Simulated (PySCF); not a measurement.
Telling isomers of C₆H₇NO₂Si apart by NMR

Computational details: shieldings: GIAO PBE0/pcSseg-1, geometry from GFN2-xTB, in PySCF (one conformer, gas phase, non-relativistic Hamiltonian, rapidly exchanging positions averaged).

Scale: TMS for ¹H, ¹³C (reference shieldings calculated alike). Where no couplings were computed, multiplicities follow the n + 1 count of equivalent neighbours, and m marks all less simple cases (inequivalent or close neighbours, rings, F or P nearby). Shifts are as computed. Against solution values, carbons near 30 ppm lie about +3 ppm off and those near 130 ppm about +5 ppm. Of 1309 compounds with measured shifts, 239 miss one by over three times the rms of a fit or turn the order of signals round; such compounds aren't used in these exercises. OH and NH positions are gas-phase values without hydrogen bonding to other molecules.

(1) Tabulate the signals of `CC(=O)/C=C/[Si@@H](C#N)C=O`, `C=C1O[Si@@H](C#N)C=C[C@@H]1O` and their relative energies.

(2) What is the quickest way to tell CC(=O)/C=C/[Si@@H](C#N)C=O from C=C1O[Si@@H](C#N)C=C[C@@H]1O?

Answers

(1) 
```json
{"SMILES": "CC(=O)/C=C/[Si@@H](C#N)C=O", "carbon types": "2×C 3×CH 1×CH3", "δC": "242.9, 198.1, 154.2, 135.6, 121.8, 34.3", "δH": "12.23 (d, 1H), 7.81 (d, 1H), 7.25 (m, 1H), 4.81 (m, 1H), 2.37 (s, 3H)", "E rel. (kcal/mol)": "19.6"}
{"SMILES": "C=C1O[Si@@H](C#N)C=C[C@@H]1O", "carbon types": "2×C 3×CH 1×CH2", "δC": "162.0, 157.8, 136.3, 125.6, 98.4, 73.0", "δH": "7.61 (m, 1H), 6.45 (m, 1H), 5.55 (m, 1H), 4.82 (br s, 1H), 4.72 (m, 1H), 4.66 (br s, 1H), 0.94 (br s, 1H)", "E rel. (kcal/mol)": "0.0"}
```

Energies are electronic energies at PBE0/pcSseg-1 on these geometries, without zero-point or thermal terms, each for the one conformer computed, which needn't be the lowest.

(2) Both give the same number of carbon signals, but DEPT or the intensities differ. The first has a carbonyl carbon (CH) at 242.9 ppm, the second a β carbon of an enol-ether or enamine type C=C (CH2) at 98.4 ppm. Their most deshielded carbons lie at 242.9 and 162.0 ppm. In the proton spectra the most deshielded non-exchanging signals are 12.23 (d, 1H) and 7.61 (m, 1H).

Cost: of two timed runs behind this (PBE0/pcSseg-1 NMR shielding; inputs of 17 atoms), the shorter needed 28 s of wall time and the longer 2.3 min, on one thread of Intel Xeon 6975P-C or Intel Xeon at 2.5 GHz. The hosts were shared with other jobs.
